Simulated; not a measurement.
A set of 12 reactions (redistribution), with CCSD(T)/CBS values in kJ/mol:

| reaction | ΔE |
| --- | --- |
| `O[SiH](O)S` + `CN([SiH3])[SiH2]O` → `CN([SiH3])[SiH](O)O` + `O[SiH2]S` | -8.1 |
| `[CH3][Al]([NH2])[Cl]` + `[NH2][Al]([NH2])[SiH2][SiH3]` → `[CH3][Al]([NH2])[SiH2][SiH3]` + `[NH2][Al]([NH2])[Cl]` | 6.0 |
| `CO[SiH](N)O` + `N[SiH2]O[SiH](N)Cl` → `N[Si@H](Cl)O[Si@@H](N)O` + `CO[SiH2]N` | -2.3 |
| `Cl[SiH](Cl)[O][GeH3]` + `[CH3][GeH]([Cl])[Cl]` → `[Cl][GeH]([Cl])[GeH3]` + `CO[SiH](Cl)Cl` | 107.1 |
| `[OH][Zn][SiH3]` + `BB[SiH2]O` → `O[SiH2][Zn][SiH3]` + `BBO` | -57.0 |
| `[F][Sc]([O][SiH3])[O][SiH3]` + `[F][Ga]([Cl])[Cl]` → `[SiH3][O][Sc]([Cl])[O][SiH3]` + `[F][Ga]([F])[Cl]` | 39.4 |
| `NB[SiH2]N` + `CCOBF` → `NBBF` + `CCO[SiH2]N` | 46.0 |
| `F[SiH2]N[SiH2][SiH3]` + `CO[SiH2][SiH3]` → `[SiH3]O[SiH2][SiH3]` + `C[SiH2]N[SiH2]F` | -209.2 |
| `C[BH][GeH2][F]` + `C[SiH](N)S` → `[BH2][GeH2][F]` + `CN[SiH](C)S` | 94.3 |
| `O[SiH2][SiH](S)Cl` + `CNB(C)Cl` → `CN[SiH](S)Cl` + `CB(Cl)[SiH2]O` | 89.6 |
| `ClBB[SeH]` + `N[SiH2]CCl` → `N[SiH2]CBCl` + `ClB[SeH]` | -187.9 |
| `[SiH3]N[SiH2]Br` + `B[CH2][GeH2][Cl]` → `[Cl][GeH2][SiH2]Br` + `BCN[SiH3]` | 156.7 |

Gas-phase electronic energies from the program, PBE0-D4/def2-TZVP geometries. CBS: MP2 limit from def2 TZ/QZ plus the TZ coupled-cluster correction, frozen cores. This one scheme is used for every species. Functionals use def2-TZVPP. B3LYP here is the variant with VWN-RPA as its local correlation; programs differ in this. For Br, Ga, Ge, Sc, Se outer-core shells are correlated without core-valence functions, which leaves a few kJ/mol of doubt a bond. Scalar relativity is left out up to krypton. Each species was taken in one conformer, which may not be the lowest. Close contacts that the SMILES don't draw, and that count in the energies: H···B 1.34 Å in `BB[SiH2]O`.

Question: Give the mean, mean absolute and largest difference (level minus CCSD(T)/CBS, kJ/mol) for: PBE-D4, r2SCAN-D4, B3LYP-D4, ωB97X-V, ωB97M-V, B2PLYP, PBE, HF/def2-TZVPP, SCS-MP2/def2-TZVPP, CCSD/def2-TZVPP, HF/def2-QZVPP, SCS-MP2/def2-QZVPP, HF/CBS(def2), CCSD/CBS(def2). (Estimate.)

Answer: Computed: 
```csv
level,mean,mean absolute,largest
PBE-D4,2.7,10.6,30.4
r2SCAN-D4,1.2,5.2,-8.7
B3LYP-D4,-2.7,6.5,-27.8
ωB97X-V,-1.6,4.9,-19.1
ωB97M-V,-1.3,3.0,-10.3
B2PLYP,-1.6,3.0,-18.7
PBE,2.7,11.0,32.0
HF/def2-TZVPP,-10.6,12.8,-102.2
SCS-MP2/def2-TZVPP,-1.5,4.6,-12.0
CCSD/def2-TZVPP,-2.2,3.3,-23.6
HF/def2-QZVPP,-10.6,13.0,-97.0
SCS-MP2/def2-QZVPP,-1.2,4.2,-9.9
HF/CBS(def2),-10.6,13.0,-96.3
CCSD/CBS(def2),-1.7,2.0,-14.4
```

The largest T1 diagnostic in the set is 0.016, for `[OH][Zn][SiH3]` (customary mark 0.02).

CCSD(T)/CBS is a level of theory with its own doubt, and the functionals carry their triple-zeta basis error, so these figures describe this set and don't rank the functionals.

Wall-clock times of runs on species here (4 to 15 atoms): PBE-D4/def2-TZVPP single point (48 runs), 0.8 to 20 s each on 2 to 4 threads, plus one NVIDIA H100 GPU for 6 of the runs; CCSD(T)/def2-QZVPP single point (3 runs), 4.2 to 20 s each on one NVIDIA H100 GPU, with 2 threads; wB97M-V/def2-TZVPP single point (48 runs), 2.8 to 33 s each on 2 to 4 threads, plus one NVIDIA H100 GPU for 6 of the runs; PBE0-D4/def2-TZVP vibrational analysis (32 runs), 30 s to 11 min each on 2 to 4 threads, plus one NVIDIA H100 GPU for 2 of the runs. They ran on various AMD EPYC, Arm Neoverse and Intel Xeon processors (where recorded). Some hosts and some GPUs were shared, so the times are rough. The program was a development build.
